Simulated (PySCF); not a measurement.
Level of theory: delta-SCF UKS SCAN, pcX-2 on the ionised atom, pcseg-1 elsewhere, spin-free X2C in PySCF. Geometries: PBE0-D3(BJ)/def2-SVP; isolated species, one conformer each. Values against the vacuum level.

(1) Order these sites by rising C 1s binding energy.
A. C1 in `[CH3:1][O:2][Si@@:3]([CH3:4])([PH2:5])[SiH2:6][CH3:7]`
B. C3 in `[F:1]/[CH:2]=[CH:3]/[Br:4]`
C. C1 in `[CH3:1][CH2:2][CH2:3][CH2:4][C:5]([CH3:6])=[O:7]`
D. C8 in `[SiH3:1][CH2:2][c:3]1[cH:4][cH:5][n:6]([SiH3:7])[cH:8]1`

## Answers

(1) D (290.24 eV), C (290.54 eV), B (291.96 eV), A (292.22 eV).

The highest is bonded to O and 3 H, the lowest to N (aromatic in the SMILES), C (aromatic in the SMILES) and H; the range is 1.98 eV.

Timing: 4 timed runs behind this (inputs of 6 to 20 atoms) needed 7.8 s to 5.7 min of wall time each, on one thread of Arm Neoverse N1 or Arm Neoverse V1 (where recorded). Some hosts were shared, so the times are rough.
